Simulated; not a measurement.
**The atomisation energy (no zero-point term) down a group: B to In**

One atom is swapped for its congeners: C3H12BN3 `CNB(NC)NC`; C3H12GaN3 `C[NH][Ga]([NH]C)[NH]C`; C3H12InN3 `C[NH][In]([NH]C)[NH]C`. The Al member is missing. All are singlets with charge 0.

Shapes, held fixed at every level: PBE0-D4/def2-TZVP. Programs: an electronic-structure code. Values in eV.

```csv
level,C3H12BN3,C3H12GaN3,C3H12InN3
PBE0-D4/def2-TZVPP,76.99,70.87,68.76
wB97M-V/def2-TZVPP,76.93,70.86,68.90
wB97X-V/def2-TZVPP,76.80,71.04,69.02
B2PLYP/def2-TZVPP,75.93,70.04,67.92
MP2/def2-SVP,73.13,67.22,64.87
MP2/def2-TZVPP,75.24,69.70,67.42
CCSD(T)/def2-TZVPP,74.35,68.94,66.80
```

At CCSD(T)/def2-TZVPP the atomisation energy falls at every step, from 74.35 to 66.80 eV. Every level shows the same order. For atoms past krypton def2 sets carry core potentials with scalar relativity. Relativity is left out for Ga unless named. Correlated rows may include outer-core shells of Ga, In, which these sets cover unevenly. Spin-orbit coupling, which grows down the group, is left out (summed over each molecule's free atoms 0.01, 0.08, 0.19 eV).

Time and hardware: 18 timed runs behind this (inputs of 19 atoms) took 2.3 to 34 s of wall time each (median 9.5 s), on one NVIDIA H100 GPU, with 2 threads of AMD EPYC 7R13. The hosts and some GPUs were shared, so the times are rough. The program was a development build.
